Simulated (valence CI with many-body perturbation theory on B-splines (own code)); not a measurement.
# Ts LXVIII: one-electron terms

Computed by valence CI with perturbative core correlation (CI+MBPT): four valence electrons over a frozen Dirac-Fock core [Kr] 4d10, radial functions for each j: 8 s, 8 p, 9 d, 9 f, 6 g, 3 h, 2 i, with the one-electron correlation potential Σ1 (screened to all orders), the two-electron term Σ2, the three-electron term Σ3, Breit, model QED; selected single and double excitations, second order for the rest, scaled by the run's own slope (own B-spline code, finite nucleus).

The last digits are not significant, and no measured levels were compared; by estimate large intervals hold to a few tenths of a per cent, small ones and those within an open d or f shell to about a per cent. Only levels of the ground parity were solved; by the run's estimate the other parity begins above the list, which can be wrong where configurations are misplaced. The start configuration was taken from a lighter ion of the sequence.

These are the spectroscopic orbitals of the CI (the correlating ones are not listed), shaped by the core and the other valence electrons. h is the expectation value of the core's Dirac-Fock operator, without the valence repulsion; Σ1 is computed up to l = 3 at one energy for each symmetry, that of its lowest orbital but kept below the first core excitation, so for empty shells it is not the orbital's own correlation shift; Breit and QED include the response of the core.

| Orbital | h (hartree) | Σ1 (cm⁻¹) | Breit (cm⁻¹) | QED (cm⁻¹) | ⟨r⟩ (bohr) |
| --- | --- | --- | --- | --- | --- |
| 5s1/2 | -151.5 | -24476 | 41933 | 26739 | 0.3605 |
| 6s1/2 | -97.331 | -8556 | 20531 | 13526 | 0.5623 |
| 7s1/2 | -67.917 | -4316 | 11656 | 7909 | 0.8060 |
| 5p1/2 | -147.01 | -25257 | 63180 | 6809 | 0.3596 |
| 6p1/2 | -94.936 | -9094 | 32280 | 3565 | 0.5631 |
| 7p1/2 | -66.484 | -4608 | 18027 | 2092 | 0.8106 |
| 5p3/2 | -129.23 | -15623 | 23820 | 6751 | 0.4127 |
| 6p3/2 | -85.624 | -6730 | 12916 | 3727 | 0.6264 |
| 7p3/2 | -60.971 | -3632 | 9305 | 2251 | 0.8856 |
| 5d3/2 | -122.51 | -17779 | 22149 | -654 | 0.4087 |
| 6d3/2 | -81.941 | -7647 | 12338 | -320 | 0.6281 |
| 7d3/2 | -58.74 | -4144 | 7513 | -181 | 0.8932 |
| 5d5/2 | -119.47 | -16125 | 15053 | 385 | 0.4205 |
| 6d5/2 | -80.292 | -7011 | 8309 | 252 | 0.6421 |
| 7d5/2 | -57.74 | -3809 | 5183 | 166 | 0.9095 |
| 4f5/2 | -183.82 | -34168 | 21785 | -3925 | 0.2088 |
| 5f5/2 | -111.99 | -18545 | 9982 | -1390 | 0.4028 |
| 4f7/2 | -181.6 | -31896 | 10034 | -2344 | 0.2130 |
| 5f7/2 | -111.03 | -17466 | 4911 | -760 | 0.4073 |
| 5g7/2 | -104.48 |  | 1131 | -653 | 0.3749 |
| 5g9/2 | -104.14 |  | -889 | -377 | 0.3772 |

Among the shells of the start configuration 4f4, Σ1 is largest in size for 4f5/2, where it is 0.085 % of h.

Lowest root of each symmetry, sizes in configuration state functions:

```csv
J,Parity,Roots,Reference,Variational,Second order,Change by selected CI (cm⁻¹),Change by second order (cm⁻¹)
0,even,4,14,9336,19760,-13340,-2
1,even,5,30,22441,10728,-8211,-4
2,even,11,52,24405,26604,-10021,-23
3,even,9,54,22979,38877,-8523,-74
4,even,12,59,23670,42946,-8299,-56
5,even,9,48,23050,41246,-6870,-60
6,even,9,39,23406,34225,-7440,-80
7,even,5,25,22856,24550,-7174,-43
8,even,5,18,23406,13198,-7168,-12
9,even,2,7,17570,8463,-6774,-7
10,even,2,3,13178,4228,-7208,-4
```

Run time: the run behind this took 3.5 min of wall time on one thread of Intel Xeon at 2.3 GHz. The host was shared with other jobs.
